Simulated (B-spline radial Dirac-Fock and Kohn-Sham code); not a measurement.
Model: relaxed Dirac-Fock hole states (ΔSCF) with Breit and QED corrections and a finite nucleus. Program: an atomic code on a B-spline grid. Free neutral atoms.

Question: Order these X-ray lines by photon energy, lowest first.
A. Lr Lβ7
B. Pd Kα2
C. Au Lβ15
D. Th Lγ5
E. Nb Kβ3
F. Md Lβ4

Answer: C (11563.1 eV), D (18356.4 eV), E (18604.0 eV), B (21018.5 eV), F (21388.3 eV), A (21838.0 eV).

Values without a named source are computed, but for edge energies of neutral atoms, which are taken from tables.
